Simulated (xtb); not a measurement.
xtb input (GFN2-xTB):

```bash
xtb mol.xyz --gfn 2 --sp --chrg 0 --uhf 1
```
mol.xyz:
```
9

C     -0.29796038    -1.31738095    -0.17396412
C     -1.33337802    -0.40100868    -0.08942952
C     -0.90687210     0.91104571     0.08763964
N      0.38346757     1.25111316     0.16816300
C      1.26873666     0.27501690     0.07173100
N      0.94542171    -1.02082949    -0.10027659
H     -2.37892738    -0.66367883    -0.15306107
H     -1.62689320     1.71942106     0.16788741
H      2.32043870     0.52623417     0.13410679
```

End of the output:

```
         :::::::::::::::::::::::::::::::::::::::::::::::::::::
         ::                     SUMMARY                     ::
         :::::::::::::::::::::::::::::::::::::::::::::::::::::
         :: total energy             -15.829339450305 Eh    ::
         :: gradient norm              0.033434853113 Eh/a0 ::
         :: HOMO-LUMO gap              1.389949135508 eV    ::
         ::.................................................::
         :: SCC energy               -16.069480326570 Eh    ::
         :: -> isotropic ES            0.011143402305 Eh    ::
         :: -> anisotropic ES          0.002023941545 Eh    ::
         :: -> anisotropic XC          0.016681039567 Eh    ::
         :: -> dispersion             -0.005932474434 Eh    ::
         :: repulsion energy           0.240140876265 Eh    ::
         :: add. restraining           0.000000000000 Eh    ::
         :: total charge               0.000000000000 e     ::
         :::::::::::::::::::::::::::::::::::::::::::::::::::::

           -------------------------------------------------
          |                Property Printout                |
           -------------------------------------------------

    * Orbital Energies and Occupations

         #    Occupation            Energy/Eh            Energy/eV
      -------------------------------------------------------------
         1        2.0000           -0.6923138             -18.8388
       ...           ...                  ...                  ...
         3        2.0000           -0.6503419             -17.6967
         4        2.0000           -0.6136761             -16.6990
         5        2.0000           -0.6044896             -16.4490
         6        2.0000           -0.5511928             -14.9987
         7        2.0000           -0.5420249             -14.7492
         8        2.0000           -0.5408135             -14.7163
         9        2.0000           -0.5200224             -14.1505
        10        2.0000           -0.4934483             -13.4274
        11        2.0000           -0.4745204             -12.9124
        12        2.0000           -0.4467142             -12.1557
        13        2.0000           -0.4246616             -11.5556
        14        2.0000           -0.4148577             -11.2889
        15        1.0000           -0.3273316              -8.9071 (HOMO)
        16                         -0.2762519              -7.5172 (LUMO)
        17                         -0.2658186              -7.2333
        18                         -0.1351745              -3.6783
        19                          0.1038749               2.8266
        20                          0.1274556               3.4682
        21                          0.1486271               4.0443
        22                          0.2378376               6.4719
        23                          0.2828633               7.6971
        24                          0.3508291               9.5465
        25                          0.4332936              11.7905
        26                          0.5177083              14.0876
        27                          0.6180919              16.8191
      -------------------------------------------------------------
                  HL-Gap            0.0510797 Eh            1.3899 eV
             Fermi-level           -0.3364432 Eh           -9.1551 eV

     #   Z          covCN         q      C6AA      α(0)
     1   6 C        2.025     0.004    30.898     8.977
     2   6 C        2.904    -0.028    28.688     8.782
     3   6 C        2.934     0.074    26.351     8.419
     4   7 N        1.832    -0.203    26.245     7.592
     5   6 C        2.916     0.144    24.860     8.176
     6   7 N        1.836    -0.164    25.350     7.461
     7   1 H        0.926     0.053     2.288     2.365
     8   1 H        0.925     0.058     2.218     2.329
     9   1 H        0.925     0.062     2.181     2.309

 Mol. C6AA /au·bohr⁶  :       1269.882948
 Mol. C8AA /au·bohr⁸  :      31060.086952
 Mol. α(0) /au        :         56.411243

Wiberg/Mayer (AO) data.
largest (>0.10) Wiberg bond orders for each atom

 ---------------------------------------------------------------------------
     #   Z sym  total        # sym  WBO       # sym  WBO       # sym  WBO
 ---------------------------------------------------------------------------
     1   6 C    3.398 --     6 N    1.691     2 C    1.401     4 N    0.182
     2   6 C    3.982 --     3 C    1.441     1 C    1.401     7 H    0.966
                             5 C    0.130
     3   6 C    3.974 --     2 C    1.441     4 N    1.407     8 H    0.951
                             6 N    0.105
     4   7 N    3.165 --     5 C    1.480     3 C    1.407     1 C    0.182
     5   6 C    3.959 --     4 N    1.480     6 N    1.341     9 H    0.954
                             2 C    0.130
     6   7 N    3.236 --     1 C    1.691     5 C    1.341     3 C    0.105
     7   1 H    0.997 --     2 C    0.966
     8   1 H    0.996 --     3 C    0.951
     9   1 H    0.996 --     5 C    0.954
 ---------------------------------------------------------------------------

Topologies differ in total number of bonds
Writing topology from bond orders to xtbtopo.mol

molecular dipole:
                 x           y           z       tot (Debye)
 q only:       -0.300       0.233       0.020
   full:       -0.573       0.347       0.027       1.705
molecular quadrupole (traceless):
                xx          xy          yy          xz          yz          zz
 q only:        3.403       0.172      -2.234       0.155      -0.130      -1.169
  q+dip:        6.104      -0.090      -4.355       0.218      -0.334      -1.749
   full:        4.561       0.069      -5.398       0.115      -0.792       0.837

           -------------------------------------------------
          | TOTAL ENERGY              -15.829339450305 Eh   |
          | GRADIENT NORM               0.033434853113 Eh/α |
          | HOMO-LUMO GAP               1.389949135508 eV   |
           -------------------------------------------------

------------------------------------------------------------------------
------------------------------------------------------------------------
Note: The following floating-point exceptions are signalling: IEEE_UNDERFLOW_FLAG IEEE_DENORMAL
normal termination of xtb
 total:
 SCF:
```
